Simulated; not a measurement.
`[SiH3][SiH2][GaH2]` + `NC[SiH2][AlH2]` → `[AlH2][SiH2][SiH2][GaH2]` + `NC[SiH3]`  (redistribution)

Gas-phase electronic energies from the program, PBE0-D4/def2-TZVP geometries. CBS: MP2 limit from def2 TZ/QZ plus the TZ coupled-cluster correction, frozen cores. Functionals use def2-TZVPP. For Ga outer-core shells are correlated without core-valence functions, which leaves a few kJ/mol of doubt a bond. Scalar relativity is left out up to krypton. One conformer a species, not always the lowest.

`[SiH3][SiH2][GaH2]`:

Cartesian coordinates in Å:
```
Si 1.254 -0.414 -1.167
Si -0.865 0.254 -0.427
Ga -0.870 0.319 1.978
H 1.322 -0.479 -2.652
H 1.582 -1.758 -0.618
H 2.285 0.547 -0.687
H -1.161 1.588 -1.023
H -1.863 -0.719 -0.959
H -0.466 1.630 2.745
H -1.218 -0.969 2.810
```

`NC[SiH2][AlH2]`:

Z-matrix (Å, degrees):
```
C
Si 1 1.893
N 1 1.456 2 111.4
H 1 1.103 2 108.4 3 127.3
H 1 1.096 2 107.1 3 -118.9
Al 2 2.458 1 113.5 3 -178.4
H 2 1.498 1 107.8 3 -57.3
H 2 1.493 1 109.6 3 57.5
H 3 1.013 1 111.3 2 177.1
H 3 1.012 1 111.0 2 57.8
H 6 1.592 2 121.3 1 0.4
H 6 1.590 2 120.5 1 -179.7
```

`[AlH2][SiH2][SiH2][GaH2]`:

Z-matrix (Å, degrees):
```
Si
Si 1 2.355
Al 1 2.438 2 106.3
H 1 1.493 2 107.3 3 -122.3
H 1 1.493 2 107.3 3 122.4
Ga 2 2.397 1 106.5 3 -179.7
H 2 1.492 1 107.8 3 -57.7
H 2 1.492 1 107.8 3 58.1
H 3 1.588 1 120.0 2 88.4
H 3 1.588 1 119.9 2 -86.6
H 6 1.572 2 120.3 1 87.3
H 6 1.572 2 120.3 1 -87.5
```

`NC[SiH3]`:

```xyz
10

N    -0.482    1.231    0.737
C    -0.711    0.012   -0.029
Si    0.931   -0.705   -0.612
H     0.053    1.037    1.574
H    -1.355    1.649    1.032
H    -1.287    0.262   -0.927
H    -1.284   -0.768    0.497
H     1.823   -0.913    0.563
H     1.606    0.215   -1.563
H     0.707   -2.020   -1.273
```

```
             level  ΔE (kJ/mol)  difference from CCSD(T)/CBS
            PBE-D4        -18.8                         -0.5
         r2SCAN-D4        -20.0                         -1.7
           ωB97X-V        -15.2                          3.1
            r2SCAN        -19.7                         -1.4
     HF/def2-TZVPP        -14.0                          4.3
    MP2/def2-TZVPP        -20.3                         -2.0
    MP2/def2-QZVPP        -20.4                         -2.1
SCS-MP2/def2-QZVPP        -18.1                          0.2
     MP2/CBS(def2)        -20.6                         -2.3
    CCSD/CBS(def2)        -17.1                          1.2
       CCSD(T)/CBS        -18.3                            0
```

Largest T1 diagnostic among the species: 0.014.

In def2-TZVPP, CCSD(T) changes the Hartree–Fock value by −4.0 kJ/mol (the triples alone add −1.1 kJ/mol) and MP2 changes it by −6.3 kJ/mol.

CCSD(T)/CBS has its own doubt, a few kJ/mol and more with outer-core shells, so smaller differences from it don't rank the levels.

Wall times of runs on species here (10 to 12 atoms): PBE-D4/def2-TZVPP single point (4 runs), 2 to 4 s each; PBE0-D4/def2-TZVPP single point (4 runs), 1.9 to 6 s each; wB97X-V/def2-TZVPP single point (4 runs), 6 to 14 s each; MP2/def2-QZVPP single point (4 runs), 14 to 34 s each; CCSD(T)/def2-TZVPP single point (4 runs), 38 s to 4.4 min each; PBE0-D4/def2-TZVP vibrational analysis (3 runs), 81 s to 3.9 min each. They ran on 2 to 4 threads of Arm Neoverse V1 or Arm Neoverse V2. The hosts were shared, so the times are rough. The program was a development build.
